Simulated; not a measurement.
Values are calculated unless marked as measured or tabulated.
The polonium ion Po46+, configuration [Kr] 4d2.

Level of theory: scalar-relativistic Kohn-Sham, exchange-only LDA, spin-polarised, spherical densities, point nucleus; open shells are filled with parallel spins first (spin-orbit coupling, left out, can overturn this in heavy ions) (a radial shooting solver on a logarithmic mesh with Libxc functionals).

Energy parts (eV):
total: -563971.42
kinetic: 647685.28
electron-nucleus: -1320095.60
Hartree: 116434.41
exchange: -7995.51

Orbitals (lengths in bohr, moments of r in powers of bohr):
orbital  occ.  eigenvalue (eV)      <r^2>
1s up       1        -95491.98  0.0003356
1s down     1        -95491.86  0.0003356
2s up       1        -19100.36   0.005068
2s down     1        -19097.61   0.005068
2p up       3        -16629.69   0.004353
2p down     3        -16627.33   0.004353
3s up       1        -6282.894    0.03186
3s down     1        -6280.914    0.03184
3p up       3        -5576.213    0.03294
3p down     3        -5574.090    0.03292
3d up       5        -4897.593    0.02701
3d down     5        -4894.984    0.02699
4s up       1        -2892.072     0.1277
4s down     1        -2884.847     0.1277
4p up       3        -2631.494     0.1383
4p down     3        -2624.364     0.1384
4d up       2        -2363.609     0.1376
4d down     0        -2356.467     0.1377

The highest occupied level is 4d up at -2363.6 eV. For comparison, the ionisation energy in NIST's Atomic Spectra Database is 2414 eV (theoretical). In exact Kohn-Sham theory the highest level is minus the ionisation energy; the functional's error, spin-orbit coupling or QED terms that a run lacks, the filling of open shells and the uncertainty of a tabulated value can all part the two. Spin moment in Bohr magnetons: 2.

The run behind this took 0.2 s (wall time) on one thread (processor not recorded).
